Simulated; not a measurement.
Values are calculated unless marked as measured or tabulated.
Rn2+, 84 electrons, occupied as [Hg] 6p4.

Level of theory: Dirac Kohn-Sham, PBEsol, spin-unpolarised, spherical densities, point nucleus; open shells are shared between the two j in proportion to 2j + 1 (a radial shooting solver on a logarithmic mesh with Libxc functionals).

Energy parts (hartree):
part                       energy
total                 -23614.0427
kinetic                28029.9765
electron-nucleus      -60159.1716
Hartree                 8932.7597
exchange-correlation    -417.6073

Orbitals (lengths in bohr, moments of r in powers of bohr; <r^-3> diverges for s and p1/2):
orbital     occ.  eigenvalue (hartree)  <r^-3>   <1/r>  small-component weight
1s1/2          2             -3617.712       -   109.5                1.09e-01
2s1/2          2             -658.7204       -   27.29                2.54e-02
2p1/2          2             -633.6836       -   27.21                2.55e-02
2p3/2          4             -532.6127   27690   21.08                2.21e-02
3s1/2          2             -162.0651       -   9.979                8.61e-03
3p1/2          2             -150.7388       -   9.882                8.56e-03
3p3/2          4             -127.8800    6670   8.271                7.56e-03
3d3/2          4             -109.5474    1178   8.174                7.45e-03
3d5/2          6             -104.7625   940.2   7.829                7.20e-03
4s1/2          2             -39.17338       -   4.257                3.03e-03
4p1/2          2             -34.18917       -   4.146                2.93e-03
4p3/2          4             -28.43962    1689   3.589                2.55e-03
4d3/2          4             -20.39015   274.6   3.400                2.34e-03
4d5/2          6             -19.31940   213.7   3.279                2.25e-03
4f5/2          6              -8.80842   49.66   2.975                1.90e-03
4f7/2          8              -8.54962   46.84   2.929                1.86e-03
5s1/2          2              -8.11152       -   1.824                8.86e-04
5p1/2          2              -6.30538       -   1.707                7.96e-04
5p3/2          4              -5.09942   350.9   1.503                6.71e-04
5d3/2          4              -2.51511   42.85   1.252                4.84e-04
5d5/2          6              -2.35152   32.73   1.207                4.57e-04
6s1/2          2              -1.48682       -  0.7222                1.81e-04
6p1/2    1.33333              -1.03746       -  0.6224                1.36e-04
6p3/2    2.66667              -0.87500   46.32  0.5496                1.09e-04

The highest occupied level is 6p3/2 at -23.810 eV. For comparison, the ionisation energy in NIST's Atomic Spectra Database is 29 eV (semi-empirical). In exact Kohn-Sham theory the highest level is minus the ionisation energy, but local and semilocal functionals leave it too shallow, through self-interaction and a potential that decays too fast; potentials with the right tail come closer.

Beside tabulated values, note that spin-unpolarised runs miss the spin-polarisation part of the exchange energy of open shells.

The run behind this took 0.26 s of wall time on one thread (processor not recorded).
